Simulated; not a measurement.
`CBO[SiH2][SiH3]` and `C=CO[SiH2][SiH3]` differ in one atom or group.

PBE0-D4/def2-TZVP geometries, multiplicity 1. Each molecule was computed in one conformer, which needn't be the lowest.

```csv
property,`CBO[SiH2][SiH3]`
zero-point energy (PBE0-D4/def2-TZVP) / kJ/mol,252.0
size of the dipole moment (B3LYP/def2-TZVPP) / D,1.01
LUMO energy (PBE0/def2-TZVPP) / eV,-0.35
HOMO–LUMO gap (ωB97M-V/def2-TZVPP) / eV,11.49
size of the dipole moment (PBE/def2-TZVPP) / D,1.01
HOMO energy (B3LYP/def2-TZVPP) / eV,-7.82
```

Question: Give the same properties after the change, and the shifts. (Estimate.)

Answer: Computed: 
```tsv
property	`C=CO[SiH2][SiH3]`	shift
zero-point energy (PBE0-D4/def2-TZVP) / kJ/mol	232.9	-19.1
size of the dipole moment (B3LYP/def2-TZVPP) / D	0.88	-0.13
LUMO energy (PBE0/def2-TZVPP) / eV	-0.42	-0.07
HOMO–LUMO gap (ωB97M-V/def2-TZVPP) / eV	10.46	-1.03
size of the dipole moment (PBE/def2-TZVPP) / D	0.82	-0.19
HOMO energy (B3LYP/def2-TZVPP) / eV	-6.68	1.14
```

With PBE0 the HOMO rises by 1.12 eV and the LUMO falls by 0.07 eV, so the gap narrows by about 1.19 eV. PBE moves the HOMO by 0.97 eV and ωB97M-V by 1.04 eV. The zero-point energy changes by -19.1 kJ/mol with -3 modes. Dipoles are sizes alone; their direction can turn.

B3LYP here is the variant with VWN-RPA as its local correlation; programs differ in this.

Positive LUMOs are unbound, so they and the gaps depend on the basis.

Wall-clock times of runs on species here (13 to 14 atoms): PBE0-D4/def2-TZVPP single point (2 runs), 3.9 to 5.5 s each; B97M-V/def2-TZVPP single point (2 runs), 13 to 14 s each; PBE0-D4/def2-TZVP relaxation (2 runs), 73 s to 3.9 min each; PBE0-D4/def2-TZVP vibrational analysis (2 runs), 3.8 to 4.1 min each. They ran on 4 threads of Arm Neoverse V1. The hosts were shared with other jobs. The program was a development build.
